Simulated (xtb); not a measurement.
The aim was a calculation of C$_{3}$H$_{6}$NO, charge -1, singlet, at a GFN2-xTB geometry (a state made from the parent by changing its charge) with GFN2-xTB with ALPB(water) run with xtb.

The xtb input:
```
$ xtb mol.xyz --gfn 2 --chrg -1 --uhf 0 --alpb water --json

# file mol.xyz
11

C     1.68678221    0.21314574    0.65916196
N     0.86604751    0.17831279   -0.50906483
C    -0.41382193   -0.03249185   -0.40533922
C    -1.05535218   -0.24901180    1.01067018
O    -1.19631131   -0.07727403   -1.37673486
H     2.71967442    0.40255005
H     1.41786124    1.01337408    1.37726262
H     1.69410002   -0.73363008    1.23528212
H    -2.12635481   -0.40896430    0.89505727
H    -0.88923513    0.62520468    1.64312005
H    -0.61353639   -1.11838423    1.50141710
```

What the program printed (banner, timings and long lists left out):

```
########################################################################
[ERROR] Program stopped due to fatal error
-2- reading geometry input 'mol.xyz' failed
-1- Error: Could not parse coordinates from xyz file
 --> mol.xyz:8:31
  |
8 | H     2.71967442    0.40255005
  |                               ^ expected real value
  |
########################################################################
```

Q: What went wrong, and how is it mended?

A: The z coordinate of atom 6 was lost. The program stops before any SCF cycle: `-1- Error: Could not parse coordinates from xyz file`. Mend: give three coordinates.
```diff
-H     2.71967442    0.40255005
+H      2.71967442     0.40255005     0.33823594
```
The mended run converges to -16.76245 Eh.
